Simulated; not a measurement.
Reaction (cleavage of the B–B bond): `BB(C)C` + `O=CO` → `CB(C)OC=O` + BH₃

Isolated molecules relaxed with PBE0-D4/def2-TZVP; ΔE leaves out vibrations. CBS: MP2 limit from def2 TZ/QZ plus the TZ coupled-cluster correction, frozen cores. This one scheme is used for every species. DFT in def2-TZVPP. One conformer a species, not always the lowest.

CCSD(T)/CBS gives -120.5 kJ/mol.

(1) Another level gave -117.1 kJ/mol. Which?
A. ωB97X-V/def2-TZVPP
B. RPA@PBE/def2-TZVPP
C. BLYP/def2-TZVPP
D. PBE/def2-TZVPP

(2) What do rigid-rotor, harmonic-oscillator terms from PBE0-D4/def2-TZVP frequencies (298.15 K, 1 bar) make of the CCSD(T)/CBS value? (An estimate is asked.)

Largest T1 diagnostic among the species: 0.016.

## Answers

(1) A. ωB97X-V -117.1, PBE -94.9, BLYP -106.2, RPA@PBE/def2-TZVPP -126.5 kJ/mol.

(2) The calculation gave: ΔZPE = -6.2 kJ/mol, ΔH = -124.8 kJ/mol, ΔS = -18 J/(mol·K), ΔG = -119.4 kJ/mol.

Leaving LDA and LC-ωPBE aside and taking each functional with its dispersion term where it has one, the values, not all of them listed here, spread over 28.8 kJ/mol, from BHLYP-D4 to PBE-D4. LDA lies −6.2 kJ/mol from PBE without D4. At CCSD(T), def2-SVP lies −12.7 kJ/mol from the extrapolated value and def2-TZVPP −2.5 kJ/mol. In def2-TZVPP, CCSD(T) changes the Hartree–Fock value by +11.6 kJ/mol (the triples alone add +0.2 kJ/mol) and MP2 changes it by +7.9 kJ/mol.

CCSD(T)/CBS has its own doubt, a few kJ/mol and more with outer-core shells, so smaller differences from it don't rank the levels.

Wall times of runs on species here (4 to 13 atoms): PBE-D4/def2-TZVPP single point (4 runs), 0.65 to 2.9 s each; CCSD(T)/def2-SVP single point (4 runs), 0.3 to 12 s each; wB97X-V/def2-TZVPP single point (4 runs), 1.3 to 9 s each; CCSD(T)/def2-TZVPP single point (4 runs), 0.85 s to 6 min each. They ran on 2 to 4 threads of various AMD EPYC and Arm Neoverse processors (where recorded). Some hosts were shared with other jobs. The program was a development build.
